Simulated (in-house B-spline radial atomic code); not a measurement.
# Es⁶⁸⁺: [Ar] (3d3/2)4 (3d5/2)5 4s2 4p2 (with a hole in an inner shell)

Method: Dirac-Hartree-Fock, average of the jj configuration, Fermi nucleus of rms radius 5.85048 fm. Calculated with a B-spline radial code for spherical atoms.

Screening seen three ways: the hydrogenic charge with the same mean radius, Z_r = [3n² - l(l+1)]/(2<r>), the one with the same energy, Z_e = n√(-2ε), and Slater's rules. Values are occupation-weighted means over j. An effective charge above Z reflects the relativistic contraction of the inner shells.

| shell | electrons | ε (eV) | <r> (bohr) | Z_r | Z_e | Slater |
| --- | --- | --- | --- | --- | --- | --- |
| 1s | 2 | -144090 | 0.0122 | 122.95 | 102.91 | 98.70 |
| 2s | 2 | -31550 | 0.05017 | 119.58 | 96.31 | 94.85 |
| 2p | 6 | -26927 | 0.04761 | 105.02 | 88.97 | 94.85 |
| 3s | 2 | -11335 | 0.1287 | 104.90 | 86.59 | 87.75 |
| 3p | 6 | -10012 | 0.1325 | 94.37 | 81.38 | 87.75 |
| 3d | 9 | -8824.8 | 0.1216 | 86.34 | 76.40 | 78.20 |
| 4s | 2 | -5557.5 | 0.2552 | 94.03 | 80.84 | 73.50 |
| 4p | 2 | -5068.4 | 0.2665 | 86.30 | 77.20 | 73.50 |

The least bound orbital is 4p3/2 at -4907 eV, and it is also the most diffuse (<r> = 0.2751 bohr). The part-filled 3d shell lies below the filled 4s shell in orbital energy.

For the 1s electron the small component carries 15.1 % of the norm, the zero-frequency Breit interaction raises the level by 658.8 eV, self-energy by 475.5 eV, and vacuum polarisation lowers it by 132.9 eV.

Run time: the run behind this took 0.68 s on one thread (processor not recorded).
